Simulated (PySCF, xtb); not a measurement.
Ga(OH)2(SMe) (CH5GaO2S), SMILES C[S][Ga]([OH])[OH]. Other conformers were not sampled.

Harmonic wavenumbers (cm⁻¹) from GFN2-xTB run with xtb at its own minimum, in rising order: 37, 66, 94, 130, 149, 178, 188, 284, 366, 424, 478, 560, 586, 696, 939, 947, 1311, 1429, 1440, 3027, 3037, 3055, 3645, 3652.

Q: What does PySCF 2.14.0 with B3LYP-D3(BJ)/def2-SVP give at its own minimum? (The exact figures need the calculation; the answer reports its results.)

A: 39, 77, 116, 164, 176, 186, 220, 283, 418, 667, 687, 715, 742, 814, 968, 992, 1342, 1461, 1461, 3053, 3154, 3174, 3852, 3857. Paired by order, the mean absolute difference is 79 cm⁻¹ and the zero-point energies are 38.2 and 40.9 kcal/mol.
